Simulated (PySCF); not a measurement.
## Computed properties of Ga(F)2(OMe) (CH₃F₂GaO), SMILES C[O][Ga]([F])[F]

CH₃F₂GaO, SMILES C[O][Ga]([F])[F]. The structure is a stationary point at r2SCAN-D4/def2-SVP. The structure was generated by enumeration; whether it is a known compound was not checked. One conformer was computed; it need not be the lowest. All values are computed for the isolated molecule unless a solvent is named; none is compared with measurement here.

**Structure.** All 18 harmonic modes at r2SCAN-D4/def2-SVP (PySCF) are real, so it is a minimum. With heavy atoms numbered as in [Ga:1]([F:2])([F:3])[O:4][CH3:5], the shortest bond between them is O4–C5 at 1.420 Å and the longest Ga1–O4 at 1.756 Å.

**Vibrations.** The strongest infrared lines (harmonic, unscaled, degenerate partners summed) lie at 1104 cm⁻¹ (197 km/mol, O 49 %, C 41 %, H 9 %), 724 cm⁻¹ (78 km/mol, F 58 %, Ga 26 %, O 11 %), 757 cm⁻¹ (72 km/mol, F 70 %, Ga 28 %). The softest mode is at 68 cm⁻¹ and the zero-point energy is 28.8 kcal/mol.

**Electronic structure.** ωB97X/def2-TZVP (PySCF) places the frontier levels at -11.21 and 0.37 eV, a gap of 11.58 eV, and gives a dipole moment of 2.18 D and a mean polarisability of 38.0 bohr³. PBE/def2-TZVP (PySCF) at the same geometry gives -7.15 and -2.72 eV, so its gap is 7.15 eV narrower. An orbital gap is neither the optical nor the fundamental gap.

**Excitations.** TDA-M06-2X/def2-SVPD (PySCF) has S1 at 5.93 eV (209 nm, f = 0.014, weak); the most intense of the 10 singlets computed lies at 7.67 eV (f = 0.12). T1 (TDA) is at 5.55 eV, 0.38 eV under S1. TDA-PBE/def2-SVPD (PySCF) puts S1 at 4.51 eV. No vertical singlet excitation falls in the visible range (under 3.1 eV).

**NMR.** GIAO shifts at PBE0/pcSseg-1 (PySCF) (non-relativistic, atoms alike by connectivity averaged): ¹³C at 60.7 ppm against TMS; ¹H at 4.4 ppm against TMS; ¹⁹F at -206.0 ppm against CFCl3.
